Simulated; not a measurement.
The osmium ion Os1.25+, configuration [Xe] 4f14 6s2 5d(up 3, down 1.75) (fractional occupations, a model configuration). Calculated with a radial shooting solver on a logarithmic mesh with Libxc functionals: scalar-relativistic Kohn-Sham, LDA (Slater exchange, Perdew-Wang correlation), spin-polarised, spherical densities, point nucleus.

Radial electron density D(r) = 4 pi r^2 rho(r):

| r (bohr) | D(r) (e/bohr) | spin D(r) |
|---|---|---|
| 0.0007664 | 5.793 | -0.00000137 |
| 0.00103 | 9.103 | -0.00000217 |
| 0.001397 | 14.27 | -0.00000346 |
| 0.001878 | 21.68 | -0.00000546 |
| 0.002545 | 32.44 | -0.00000877 |
| 0.003449 | 46.82 | -0.0000144 |
| 0.004637 | 63.86 | -0.0000244 |
| 0.006284 | 82.39 | -0.0000448 |
| 0.008449 | 97.40 | -0.0000856 |
| 0.01145 | 104.4 | -0.000168 |
| 0.01539 | 101.0 | -0.000286 |
| 0.02086 | 93.43 | -0.000293 |
| 0.02805 | 96.88 | 0.000577 |
| 0.03802 | 119.4 | 0.00495 |
| 0.05152 | 140.2 | 0.0186 |
| 0.06927 | 130.3 | 0.0463 |
| 0.09388 | 109.3 | 0.0797 |
| 0.1262 | 121.1 | 0.0763 |
| 0.1711 | 124.8 | 0.0142 |
| 0.23 | 83.12 | 0.00243 |
| 0.3117 | 70.76 | 0.128 |
| 0.4191 | 80.71 | 0.146 |
| 0.5679 | 52.71 | -0.00590 |
| 0.7697 | 25.97 | 0.178 |
| 1.035 | 16.87 | 0.708 |
| 1.402 | 9.414 | 0.924 |
| 1.886 | 4.356 | 0.623 |
| 2.555 | 1.965 | 0.226 |
| 3.436 | 0.6700 | 0.0373 |
| 4.656 | 0.1076 | 0.000166 |
| 6.26 | 0.006635 | -0.000296 |

D(r) has 4 maxima, at r = 0.0119, 0.0549, 0.152, 0.399 bohr, and minima at 0.0230, 0.0985, 0.283 bohr, inside which lie 1.89, 11.07, 29.95 electrons.

Time and hardware: the run behind this needed 0.36 s of wall time on one thread (processor not recorded).
